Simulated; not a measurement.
Species: Sm38+. Configuration: [Ar] 3d5.5 4d0.5 (fractional occupations, a model configuration). Calculated with a radial shooting solver on a logarithmic mesh with Libxc functionals: scalar-relativistic Kohn-Sham, MS2 meta-GGA, spin-polarised, spherical densities, finite nucleus; open shells are filled with parallel spins first (spin-orbit coupling, left out, can overturn this in heavy ions); meta-GGA in the generalised Kohn-Sham scheme; Fermi nuclear charge, rms radius 5.0819 fm.

Radial electron density D(r) = 4 pi r^2 rho(r):

r (bohr),D(r) (e/bohr),spin D(r)
0.001308,5.616,-0.000522
0.001663,8.245,-0.000764
0.002114,11.96,-0.00110
0.002688,17.08,-0.00157
0.003389,23.68,-0.00215
0.004309,32.40,-0.00290
0.005477,42.98,-0.00376
0.006963,54.86,-0.00462
0.008852,66.72,-0.00521
0.01125,76.47,-0.00498
0.01431,81.75,-0.00258
0.01819,81.19,0.00567
0.02312,76.24,0.0311
0.02939,72.10,0.107
0.03706,75.25,0.316
0.04712,88.02,0.892
0.0599,102.2,2.29
0.07614,102.8,5.24
0.0968,84.76,10.3
0.1231,65.07,17.0
0.1564,63.28,22.4
0.1989,69.84,22.3
0.2528,58.41,15.9
0.3214,30.44,7.87
0.4086,9.640,3.30
0.5152,2.534,1.63
0.655,0.6840,0.635
0.8327,0.1197,0.119
1.059,0.007899,0.00790
1.346,0.0001428,0.000143

D(r) has 3 maxima, at r = 0.0157, 0.0681, 0.200 bohr, and minima at 0.0306, 0.141 bohr, inside which lie 1.96, 11.18 electrons.

The calculation behind this took 0.16 s of wall time on one thread of Arm Neoverse N1. The host was shared with other jobs.
